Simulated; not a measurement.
The numbers below are computed, except where a source is named.
Fractional charge and spin in the 6s shell of plutonium: the spin-up occupation runs from 0 to 1 and the spin-down occupation from 0 to 1; the fullest corner is Pu3+, [Xe] 4f14 5d10 5f(up 2.5, down 2.5) 6p6 6s(up 1, down 1). Level of theory: scalar-relativistic Kohn-Sham, SCAN, spin-polarised, spherical densities, finite nucleus; meta-GGA in the generalised Kohn-Sham scheme; Fermi nuclear charge, rms radius of each element as measured or else 0.836 A^(1/3) + 0.57 fm (a radial shooting solver on a logarithmic mesh with Libxc functionals). Energy (eV) above the fullest corner. The planes named below are the two flat planes that join the four corners, with an edge along up + down = one added electron.

\begin{tabular}{lrrrrr}
down \ up & 0 & 0.25 & 0.5 & 0.75 & 1 \\ \hline
0 & 179.693 & 154.018 & 129.293 & 105.483 & 82.523 \\
0.25 & 154.018 & 129.281 & 105.484 & 82.593 & 60.553 \\
0.5 & 129.293 & 105.484 & 82.597 & 60.618 & 39.490 \\
0.75 & 105.483 & 82.593 & 60.618 & 39.549 & 19.322 \\
1 & 82.523 & 60.553 & 39.490 & 19.322 & 0.000 \\
\end{tabular}

Corners above the fullest one (they belong to Pu4+ and the next ion): (up 1, down 0) 82.523 eV, (up 0, down 1) 82.523 eV, (up 0, down 0) 179.69 eV. With half an added electron in each spin the energy lies 0.074 eV from the planes, and with half an added electron in spin up alone -1.815 eV. The planes are only a guide here: the flat-plane condition holds for ground states with one frontier orbital, while this shell lies below other occupied shells, so the corners above the fullest one are inner-hole states and not the ground states of those ions.

Timing: 15 timed runs behind this took 0.22 to 0.25 s of wall time each (median 0.23 s), on one thread (processor not recorded).
